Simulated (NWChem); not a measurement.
```json
[
 {"": "A", "SMILES": "C=[CH][Al]([OH])[Cl]", "formula": "C2H4AlClO", "geometry optimised at": "B3LYP/6-31G* (spherical d)"},
 {"": "B", "SMILES": "[SiH2](S[SiH2]Cl)Cl", "formula": "Si2H4SCl2", "geometry optimised at": "B3LYP/6-31G* (spherical d)"},
 {"": "C", "SMILES": "Br[Si](Cl)(O)O", "formula": "SiH2O2BrCl", "geometry optimised at": "PBE-D3(BJ)/def2-SVP"},
 {"": "D", "SMILES": "[OH][Cr](=[S])(=[S])[Cl]", "formula": "CrHS2OCl", "geometry optimised at": "PBE-D3(BJ)/def2-SVP"}
]
```

**Question.** Rank by dipole moment, lowest first, as NWChem gives it at B3LYP/6-31G*. Flexible species stand in one conformer each, which need not be the lowest.

**Answer.** B (0.08 D), A (1.31 D), D (2.05 D), C (2.43 D)
